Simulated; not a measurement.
Results of a calculation; reference values are marked as such.
Shift of the 1s eigenvalue on ionisation to the NIST ground configuration of the next ion, ion minus parent (eV) across the periodic table, ions of charge +1 in their NIST ground configurations, period by period with the f blocks last; some elements are not shown. Code: a radial shooting solver on a logarithmic mesh with Libxc functionals. Model: Dirac Kohn-Sham, PBEsol, spin-unpolarised, spherical densities, finite nucleus; open shells fill j = l - 1/2 first; Fermi nuclear charge, rms radius of each element as measured or else 0.836 A^(1/3) + 0.57 fm.

Li -38.24  Be -14.42  B -17.49  C -20.10  N -22.16  O -24.13  F -26.08  Ne -27.99
Mg -11.27  Al -12.64  Si -12.23  P -13.37  S -14.45  Cl -15.55  Ar -16.64
K -17.72  Ca -8.48  Sc -8.55  Ti -8.79  V -13.72  Cr -14.25  Mn -9.70  Fe -10.01  Co -15.91  Ni -16.45  Cu -16.98  Zn -11.27  Ga -12.22  Ge -11.24  As -11.93  Se -12.46  Br -13.14  Kr -13.81
Rb -14.48  Sr -7.67  Zr -7.93  Nb -11.31  Mo -11.80  Tc -8.75  Ru -12.91  Rh -13.45  Pd -13.99  Ag -14.52  Cd -10.12  In -10.72  Sn -9.82  Sb -10.31  Te -10.48  I -10.95  Xe -11.42
Cs -11.89  Ba -6.80  Lu -8.50  Hf -5.79  Ta -8.43  W -8.67  Re -8.93  Os -9.18  Ir -9.44  Pt -12.69  Au -13.11  Hg -10.21  Tl -10.72  Pb -9.77  Bi -10.17  Po -9.67  At -10.04  Rn -10.41
Fr -10.78  Ra -6.72  Lr -8.55  Rf -10.65  Db -8.87  Sg -9.08  Bh -9.31  Hs -9.54
La -9.08  Ce -2.84  Pr -6.89  Nd -6.99  Pm -7.09  Sm -7.19  Eu -7.29  Gd -7.49  Tb -7.48  Dy -7.57  Ho -7.66  Er -7.74  Tm -7.83  Yb -7.91
Ac -7.08  Th -1.22  Pa -5.52  U -1.67  Np -3.04  Pu -7.13  Am -7.26  Cm -1.63  Bk -7.51  Cf -7.64  Es -7.76  Fm -7.87  Md -7.99  No -8.10

Run times: 208 timed runs behind this took 0.01 to 2.6 s of wall time each (median 0.12 s), on one thread (processor not recorded).
